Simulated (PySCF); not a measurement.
Isomers of C7H9PS. Theory: PBE0-D3(BJ)/def2-SVP geometry optimisation, gas phase (PySCF). One conformer each; no zero-point energy, no entropy. No frequencies were run at this level. Point groups hold within 0.08 Å.

Question: Order them by energy at this level, lowest first, and give relative energies in kcal/mol.
A. `[CH3:1][CH2:2]/[CH:3]=[P:4]/[c:5]1[cH:6][cH:7][s:8][cH:9]1` with C1–C2–C3–P4 -1°, C3–P4–C5–C6 -146°
B. `[CH:1]#[C:2][CH2:3][P:4]1(=[S:5])[CH2:6][CH:7]=[CH:8][CH2:9]1` with C2–C3–P4–S5 180°
C. `[CH3:1][S:2][c:3]1[cH:4][cH:5][c:6]([CH3:7])[p:8][cH:9]1` with C1–S2–C3–C4 179°

Answer: C (0.0), A (18.4), B (31.2).

As drawn, the lowest has an aromatic ring, which the highest lacks; the highest has a C≡C bond and a C=C bond outside aromatic rings, which the lowest lacks.

```tsv
SMILES	E (Eh)	E rel (kcal/mol)	dipole (D)	point group	A, B, C (MHz)
CSc1ccc(C)pc1	-1010.69630	0.0	0.63	near Cs	2961, 678.4, 555.8
CC/C=P/c1ccsc1	-1010.66693	18.4	1.07	C1	3969, 516.6, 468.3
C#CCP1(=S)CC=CC1	-1010.64659	31.2	4.17	Cs	1612, 1064, 795.5
```

Q: How do the relative energies change in single points at PBE0/pcSseg-1 (no added dispersion term) on the same geometries?

A: 
```tsv
SMILES	PBE0-D3(BJ)/def2-SVP (kcal/mol)	PBE0/pcSseg-1 (kcal/mol)	shift
CSc1ccc(C)pc1	0.0	0.0	0.0
CC/C=P/c1ccsc1	18.4	18.0	-0.4
C#CCP1(=S)CC=CC1	31.2	29.1	-2.1
```

Each column counts from its own lowest isomer. The order is unchanged; the largest shift is 2.1 kcal/mol.

Wall time of the runs with 18 atoms in the input: PBE0/pcSseg-1 NMR shielding (3 runs), 29 to 49 s each; PBE0-D3(BJ)/def2-SVP geometry optimisation (3 runs), 64 s to 1.7 min each. They ran on one thread of various AMD EPYC, Arm Neoverse and Intel Xeon processors. The times give a sense of scale, and aren't a controlled comparison. The hosts were shared with other jobs.
